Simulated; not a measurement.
A made-up structure of CH4BNS, singlet:

B1  (-1.224, 0.317, 0.320)
N2  (0.178, 0.179, 0.385)
C3  (0.962, -0.412, -0.566)
S4  (2.569, -0.571, -0.491)
H5  (-1.789, -0.113, -0.639)
H6  (-1.783, 0.855, 1.224)
H7  (3.816, -0.778, 0.011)
H8  (0.380, -0.781, -1.411)
(Å)

It is relaxed with PBE-D4/def2-SVP and then PBE0-D4/def2-TZVP. Atoms count as bonded within 1.22 times the sum of their covalent radii (H–H: 0.88 Å). The end point is not checked to be a true minimum.

Q: Does its bonding change? (A judgement: the text doesn't fix the answer.)

A: Computed: No: no bond forms or breaks.

Where it ends: The first stage lowers the energy by 3.71 eV in 17 steps. It ends as CH₄BNS ([BH2][N][CH][SH]):
```
8
angstrom
B -1.0180 0.0961 0.4910
N 0.0445 -0.0477 -0.3404
C 1.0377 -0.1901 -1.0646
S 2.6500 -0.6716 -0.5499
H -1.7255 -0.8487 0.6967
H -1.2212 1.1648 0.9930
H 2.3422 -0.7866 0.7525
H 0.9997 -0.0205 -2.1444
```

Labels in which every atom is bracketed show which atoms are joined, not bond orders.

For scale, one of the runs: PBE0-D4/def2-TZVP relaxation, 154 basis functions, launched by `dft run in.yaml --threads 2 --pin off --events-out ev --progress --plain --max-ram 4352MiB`. Hardware: 2 CPU threads of an Arm Neoverse V1, shared host. Wall time about 34 s.
